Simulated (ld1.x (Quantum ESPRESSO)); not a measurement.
**Building the TM potential for Sb (Z = 51) (PBE, non-relativistic).**

ld1.x (Quantum ESPRESSO) 7.5 was run on this input:

```
&input
   title='Sb', zed=51., rel=0, dft='PBE', iswitch=3,
   config='[Kr] 4d10 5s2 5p3',
   nld=3, rlderiv=2.90, eminld=-5.0, emaxld=5.0, deld=0.02
 /
 &inputp
   pseudotype=2, tm=.true., lloc=-2, rcloc=2.50,
   nlcc=.false.,
   file_pseudopw='Sb.UPF', file_wfcaegen='ae.wfc', file_wfcncgen='nc.wfc', file_beta='beta', file_chi='chi'
 /
3
5S  1  0   2.00   0.00  2.05  2.05  0.0
5P  2  1   3.00   0.00  2.65  2.65  0.0
4D  3  2  10.00   0.00  1.00  1.00  0.0
 &test
   configts(1)='4d10 5s2 5p3'
 /
```

Command:

```bash
ld1.x < Sb.in > Sb.out
```

The program printed (shortened: banner, matrices, multipoles, cross overlaps and the repeated all-electron block are left out):

```
Program LD1 v.7.5
     --------------------------- All-electron run ----------------------------

     Sb

     atomic number is 51.00
     dft =PBE   lsd =0 sic =0 latt =0  beta=0.20 tr2=1.0E-14
     Exchange-correlation= PBE
                           (   1   4   3   4   0   0   0)
     mesh =1243 r(mesh) =  98.80758 a.u. xmin = -7.00 dx = 0.01250
     1 Ry =  13.60569312 eV

     n l     nl                  e(Ry)          e(Ha)          e(eV)
     1 0     1S 1( 2.00)     -2144.0111     -1072.0055    -29170.7566
     2 0     2S 1( 2.00)      -318.6194      -159.3097     -4335.0374
     2 1     2P 1( 6.00)      -298.5276      -149.2638     -4061.6753
     3 0     3S 1( 2.00)       -62.2807       -31.1403      -847.3719
     3 1     3P 1( 6.00)       -53.9409       -26.9704      -733.9032
     4 0     4S 1( 2.00)       -10.1291        -5.0646      -137.8136
     4 1     4P 1( 6.00)        -7.3073        -3.6537       -99.4213
     3 2     3D 1(10.00)       -38.4646       -19.2323      -523.3378
     4 2     4D 1(10.00)        -2.5907        -1.2953       -35.2478
     5 0     5S 1( 2.00)        -0.8743        -0.4372       -11.8958
     5 1     5P 1( 3.00)        -0.3600        -0.1800        -4.8975

     final scf error:  3.9E-15 reached in  41 iterations

     Etot =  -12630.794771 Ry,   -6315.397385 Ha, -171850.717550 eV

     Ekin =   12625.938249 Ry,    6312.969125 Ha,  171784.641211 eV
     Encl =  -30015.416776 Ry,  -15007.708388 Ha, -408380.549615 eV
     Eh   =    5090.041092 Ry,    2545.020546 Ha,   69253.537077 eV
     Exc  =    -331.357336 Ry,    -165.678668 Ha,   -4508.346223 eV

     normalization and overlap integrals

     s(1S/1S) =  1.000000  <r> =   0.0298  <r2> =    0.0012  r(max) =   0.0199
     s(2S/2S) =  1.000000  <r> =   0.1287  <r2> =    0.0194  r(max) =   0.1087
     s(2P/2P) =  1.000000  <r> =   0.1097  <r2> =    0.0146  r(max) =   0.0857
     s(3S/3S) =  1.000000  <r> =   0.3440  <r2> =    0.1350  r(max) =   0.3145
     s(3P/3P) =  1.000000  <r> =   0.3347  <r2> =    0.1298  r(max) =   0.2991
     s(4S/4S) =  1.000000  <r> =   0.8210  <r2> =    0.7619  r(max) =   0.7544
     s(4P/4P) =  1.000000  <r> =   0.8652  <r2> =    0.8542  r(max) =   0.7735
     s(3D/3D) =  1.000000  <r> =   0.3056  <r2> =    0.1106  r(max) =   0.2449
     s(4D/4D) =  1.000000  <r> =   1.0213  <r2> =    1.2311  r(max) =   0.8442
     s(5S/5S) =  1.000000  <r> =   2.3200  <r2> =    6.1275  r(max) =   1.9752
     s(5P/5P) =  1.000000  <r> =   2.9353  <r2> =   10.0246  r(max) =   2.3826

     ------------------------ End of All-electron run ------------------------

     --------------------- Generating NC pseudopotential ---------------------

      Generating local potential from pseudized AE potential:
      Matching radius rcloc =   2.5000
      Enforcing V''(0)=0 (lloc=-2)

      Local pseudo, rcloc= 2.505 Estimated cut-off energy=     4.99 Ry

      Wfc   5S  rcut= 2.051  Using Troullier-Martins method

      Wfc   5P  rcut= 2.633  Using Troullier-Martins method

      Wfc   4D  rcut= 0.993  Using Troullier-Martins method

     ------------------- End of pseudopotential generation -------------------

     Computing logarithmic derivative in   2.89199
     Computing logarithmic derivative in   2.89199
     Computing the partial wave expansion
     R is outside the sphere for l=    0 j= 0.00
     R is outside the sphere for l=    1 j= 0.00
     R is outside the sphere for l=    2 j= 0.00

     ---------------------- Testing the pseudopotential ----------------------

     Sb

     atomic number is 51.00   valence charge is 15.00
     dft =PBE   lsd =0 sic =0 latt =0  beta=0.20 tr2=1.0E-14
     mesh =1243 r(mesh) =  98.80758 xmin = -7.00 dx = 0.01250

     n l     nl             e AE (Ry)        e PS (Ry)    De AE-PS (Ry)
     3 2     4D   1(10.00)       -2.59066       -2.59066        0.00000
     1 0     5S   1( 2.00)       -0.87432       -0.87432        0.00000
     2 1     5P   1( 3.00)       -0.35996       -0.35996        0.00000

     eps = 5.0E-15  iter =  9

     Etot =  -12630.794771 Ry,   -6315.397385 Ha, -171850.717550 eV
     Etotps =  -161.776762 Ry,     -80.888381 Ha,   -2201.084975 eV

     Ekin =     117.223093 Ry,      58.611546 Ha,    1594.901424 eV
     Encl =    -288.448566 Ry,    -144.224283 Ha,   -3924.542669 eV
     Ehrt =     138.450870 Ry,      69.225435 Ha,    1883.720052 eV
     Ecxc =     -18.044891 Ry,      -9.022446 Ha,    -245.513250 eV
     Epseu=    -110.957268 Ry,     -55.478634 Ha,   -1509.650532 eV

     ---------------------- End of pseudopotential test ----------------------
```

Generation and configuration tests took about 1.4 s on one core of a shared server CPU.

Transferability test of the new file with ld1.x, input:

```
&input
   title='Sb', zed=51., rel=0, dft='PBE', iswitch=2,
   config='[Kr] 4d10 5s2 5p3'
 /
 &test
   file_pseudo='Sb.UPF', nconf=8,
   configts(1)='4d10 5s2 5p3',
   configts(2)='4d10 5s2 5p2',
   configts(3)='4d10 5s2 5p1',
   configts(4)='4d10 5s2 5p0',
   configts(5)='4d10 5s2 5p3.3',
   configts(6)='4d9 5s2 5p3',
   configts(7)='4d9 5s2 5p4',
   configts(8)='4d10 5s1 5p0'
 /
```

```bash
ld1.x < Sb.test.in > Sb.test.out
```

Pseudopotential blocks of its output, shortened (energy terms left out; the distinct warnings before each block abridged to one line each):

```
     ---------------------- Testing the pseudopotential ----------------------

     n l     nl             e AE (Ry)        e PS (Ry)    De AE-PS (Ry)
     3 2     4D   1(10.00)       -2.59066       -2.59066        0.00000
     1 0     5S   1( 2.00)       -0.87432       -0.87432        0.00000
     2 1     5P   1( 3.00)       -0.35996       -0.35996        0.00000

     eps = 2.1E-15  iter = 11

     Etot =  -12630.794771 Ry,   -6315.397386 Ha, -171850.717556 eV
     Etotps =  -161.776762 Ry,     -80.888381 Ha,   -2201.084979 eV

     ---------------------- End of pseudopotential test ----------------------

          ---------------------- Testing the pseudopotential ----------------------

     n l     nl             e AE (Ry)        e PS (Ry)    De AE-PS (Ry)
     3 2     4D   1(10.00)       -3.21133       -3.20803       -0.00330
     1 0     5S   1( 2.00)       -1.43894       -1.43861       -0.00033
     2 1     5P   1( 2.00)       -0.88336       -0.88325       -0.00011

     eps = 3.6E-15  iter = 18

     Etot =  -12630.179574 Ry,   -6315.089787 Ha, -171842.347370 eV
     Etotps =  -161.161620 Ry,     -80.580810 Ha,   -2192.715541 eV
     dEtot_ae =       0.615197 Ry
     dEtot_ps =       0.615142 Ry,   Delta E=       0.000055 Ry

     ---------------------- End of pseudopotential test ----------------------

          ---------------------- Testing the pseudopotential ----------------------

     n l     nl             e AE (Ry)        e PS (Ry)    De AE-PS (Ry)
     3 2     4D   1(10.00)       -3.92933       -3.92160       -0.00773  !
     1 0     5S   1( 2.00)       -2.07128       -2.07050       -0.00078
     2 1     5P   1( 1.00)       -1.47227       -1.47218       -0.00010

     eps = 6.3E-15  iter = 21

     Etot =  -12629.006372 Ry,   -6314.503186 Ha, -171826.385143 eV
     Etotps =  -159.988541 Ry,     -79.994271 Ha,   -2176.754995 eV
     dEtot_ae =       1.788399 Ry
     dEtot_ps =       1.788221 Ry,   Delta E=       0.000179 Ry

     ---------------------- End of pseudopotential test ----------------------

          Warning: n=3, l=2 expected 0 nodes, found 1
     ---------------------- Testing the pseudopotential ----------------------

     n l     nl             e AE (Ry)        e PS (Ry)    De AE-PS (Ry)
     3 2     4D   1(10.00)       -4.72494       -4.71289       -0.01205  !
     1 0     5S   1( 2.00)       -2.75349       -2.75198       -0.00151
     2 1     5P   1( 0.00)       -2.11025       -2.11038        0.00013

     eps = 5.0E-15  iter = 32

     Etot =  -12627.218758 Ry,   -6313.609379 Ha, -171802.063423 eV
     Etotps =  -158.200926 Ry,     -79.100463 Ha,   -2152.433255 eV
     dEtot_ae =       3.576013 Ry
     dEtot_ps =       3.575836 Ry,   Delta E=       0.000177 Ry

     ---------------------- End of pseudopotential test ----------------------

          ---------------------- Testing the pseudopotential ----------------------

     n l     nl             e AE (Ry)        e PS (Ry)    De AE-PS (Ry)
     3 2     4D   1(10.00)       -2.42869       -2.42934        0.00065
     1 0     5S   1( 2.00)       -0.72298       -0.72304        0.00006
     2 1     5P   1( 3.30)       -0.22006       -0.22009        0.00003

     eps = 3.9E-15  iter = 15

     Etot =  -12630.881540 Ry,   -6315.440770 Ha, -171851.898108 eV
     Etotps =  -161.863532 Ry,     -80.931766 Ha,   -2202.265547 eV
     dEtot_ae =      -0.086769 Ry
     dEtot_ps =      -0.086770 Ry,   Delta E=       0.000001 Ry

     ---------------------- End of pseudopotential test ----------------------

          ---------------------- Testing the pseudopotential ----------------------

     n l     nl             e AE (Ry)        e PS (Ry)    De AE-PS (Ry)
     3 2     4D   1( 9.00)       -3.69157       -3.74121        0.04964  !
     1 0     5S   1( 2.00)       -1.59596       -1.59113       -0.00484
     2 1     5P   1( 3.00)       -0.99373       -0.98923       -0.00450

     eps = 6.3E-15  iter = 32

     Etot =  -12627.666842 Ry,   -6313.833421 Ha, -171808.159917 eV
     Etotps =  -158.623128 Ry,     -79.311564 Ha,   -2158.177605 eV
     dEtot_ae =       3.127929 Ry
     dEtot_ps =       3.153634 Ry,   Delta E=      -0.025705 Ry

     ---------------------- End of pseudopotential test ----------------------

          ---------------------- Testing the pseudopotential ----------------------

     n l     nl             e AE (Ry)        e PS (Ry)    De AE-PS (Ry)
     3 2     4D   1( 9.00)       -3.04341       -3.09893        0.05552  !
     1 0     5S   1( 2.00)       -1.00289       -1.00018       -0.00271
     2 1     5P   1( 4.00)       -0.43806       -0.43518       -0.00288

     eps = 8.3E-15  iter = 27

     Etot =  -12628.376761 Ry,   -6314.188381 Ha, -171817.818858 eV
     Etotps =  -159.329309 Ry,     -79.664655 Ha,   -2167.785688 eV
     dEtot_ae =       2.418010 Ry
     dEtot_ps =       2.447453 Ry,   Delta E=      -0.029443 Ry

     ---------------------- End of pseudopotential test ----------------------

          ---------------------- Testing the pseudopotential ----------------------

     n l     nl             e AE (Ry)        e PS (Ry)    De AE-PS (Ry)
     3 2     4D   1(10.00)       -5.66578       -5.64714       -0.01864  !
     1 0     5S   1( 1.00)       -3.52551       -3.51856       -0.00695  !
     2 1     5P   1( 0.00)       -2.83363       -2.83131       -0.00232

     eps = 1.7E-15  iter = 23

     Etot =  -12624.082360 Ry,   -6312.041180 Ha, -171759.390548 eV
     Etotps =  -155.068333 Ry,     -77.534167 Ha,   -2109.812156 eV
     dEtot_ae =       6.712411 Ry
     dEtot_ps =       6.708429 Ry,   Delta E=       0.003982 Ry

     ---------------------- End of pseudopotential test ----------------------
```
